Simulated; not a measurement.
Born–Oppenheimer molecular dynamics of C₂H₂In (5 atoms, charge 0, multiplicity 2). It starts from a relaxed structure.

Theory: UKS PBE0-D4/def2-SVP.

```yaml
ensemble: NVE (Milne-controlled integrator)
time_step: 0.5 fs
steps_asked: 300
starting_velocities_drawn_for: 500 K
seed: 678694
```

First frame:

```xyz
5
Properties=species:S:1:pos:R:3
C -1.553 -0.214 -0.180
C -0.368 0.087 -0.137
In 1.651 0.773 -0.182
H -2.592 -0.494 -0.207
H 2.861 -0.152 0.706
```

(1) What does the run give?

(2) What happens to the structure?

(3) How do temperature and energy run in time?

Answers

(1) All steps were run.

```yaml
steps_done: 300
time_covered: 150 fs
mean_temperature_over_the_second_half: 261 K
spread_of_the_potential_energy_over_the_second_half: 6.8 meV per atom
mean_potential_energy_of_the_second_half_above_the_start: 18.6 meV per atom
```

The conserved energy stayed within 0.0076 meV per atom of its start (net change -0.003 meV per atom), so the integration is sound. The temperature averaged 0.52 of the 500 K drawn at the start: a run that starts near a minimum puts about half its kinetic energy into the potential. A run of 0.15 ps of so small a system gives no equilibrium averages.

(2) The same pairs are bonded in the first frame and the last. Pairs count as bonded within 1.25 times the sum of covalent radii (0.12 Å more for H–H). Another seed would give other details.

(3) 
```json
{"time (fs)": "0.0", "T (K)": "500", "potential energy less start (eV)": "0.000", "conserved less start (meV/atom)": "0.00"}
{"time (fs)": "5.0", "T (K)": "362", "potential energy less start (eV)": "0.053", "conserved less start (meV/atom)": "0.00"}
{"time (fs)": "10.0", "T (K)": "190", "potential energy less start (eV)": "0.120", "conserved less start (meV/atom)": "0.00"}
{"time (fs)": "15.0", "T (K)": "150", "potential energy less start (eV)": "0.136", "conserved less start (meV/atom)": "0.00"}
{"time (fs)": "20.0", "T (K)": "199", "potential energy less start (eV)": "0.117", "conserved less start (meV/atom)": "0.00"}
{"time (fs)": "25.0", "T (K)": "309", "potential energy less start (eV)": "0.074", "conserved less start (meV/atom)": "0.00"}
{"time (fs)": "30.0", "T (K)": "325", "potential energy less start (eV)": "0.068", "conserved less start (meV/atom)": "0.00"}
{"time (fs)": "35.0", "T (K)": "244", "potential energy less start (eV)": "0.099", "conserved less start (meV/atom)": "0.00"}
{"time (fs)": "40.0", "T (K)": "275", "potential energy less start (eV)": "0.087", "conserved less start (meV/atom)": "0.00"}
{"time (fs)": "45.0", "T (K)": "197", "potential energy less start (eV)": "0.118", "conserved less start (meV/atom)": "0.00"}
{"time (fs)": "50.0", "T (K)": "144", "potential energy less start (eV)": "0.138", "conserved less start (meV/atom)": "0.00"}
{"time (fs)": "55.0", "T (K)": "93", "potential energy less start (eV)": "0.158", "conserved less start (meV/atom)": "0.00"}
{"time (fs)": "60.0", "T (K)": "113", "potential energy less start (eV)": "0.150", "conserved less start (meV/atom)": "0.00"}
{"time (fs)": "65.0", "T (K)": "305", "potential energy less start (eV)": "0.076", "conserved less start (meV/atom)": "0.00"}
{"time (fs)": "70.0", "T (K)": "403", "potential energy less start (eV)": "0.037", "conserved less start (meV/atom)": "0.00"}
{"time (fs)": "75.0", "T (K)": "285", "potential energy less start (eV)": "0.084", "conserved less start (meV/atom)": "0.00"}
{"time (fs)": "80.0", "T (K)": "188", "potential energy less start (eV)": "0.121", "conserved less start (meV/atom)": "0.00"}
{"time (fs)": "85.0", "T (K)": "89", "potential energy less start (eV)": "0.159", "conserved less start (meV/atom)": "0.00"}
{"time (fs)": "90.0", "T (K)": "192", "potential energy less start (eV)": "0.119", "conserved less start (meV/atom)": "0.00"}
{"time (fs)": "95.0", "T (K)": "341", "potential energy less start (eV)": "0.062", "conserved less start (meV/atom)": "0.00"}
{"time (fs)": "100.0", "T (K)": "357", "potential energy less start (eV)": "0.055", "conserved less start (meV/atom)": "0.00"}
{"time (fs)": "105.0", "T (K)": "358", "potential energy less start (eV)": "0.055", "conserved less start (meV/atom)": "0.00"}
{"time (fs)": "110.0", "T (K)": "305", "potential energy less start (eV)": "0.076", "conserved less start (meV/atom)": "0.00"}
{"time (fs)": "115.0", "T (K)": "245", "potential energy less start (eV)": "0.099", "conserved less start (meV/atom)": "0.00"}
{"time (fs)": "120.0", "T (K)": "225", "potential energy less start (eV)": "0.107", "conserved less start (meV/atom)": "0.00"}
{"time (fs)": "125.0", "T (K)": "145", "potential energy less start (eV)": "0.138", "conserved less start (meV/atom)": "0.00"}
{"time (fs)": "130.0", "T (K)": "199", "potential energy less start (eV)": "0.117", "conserved less start (meV/atom)": "0.00"}
{"time (fs)": "135.0", "T (K)": "345", "potential energy less start (eV)": "0.060", "conserved less start (meV/atom)": "0.00"}
{"time (fs)": "140.0", "T (K)": "376", "potential energy less start (eV)": "0.048", "conserved less start (meV/atom)": "0.00"}
{"time (fs)": "145.0", "T (K)": "367", "potential energy less start (eV)": "0.052", "conserved less start (meV/atom)": "0.00"}
{"time (fs)": "150.0", "T (K)": "172", "potential energy less start (eV)": "0.127", "conserved less start (meV/atom)": "0.00"}
```

The run took 18 min on 1 thread of Arm Neoverse V1 (shared host), peak memory 0.16 GiB.
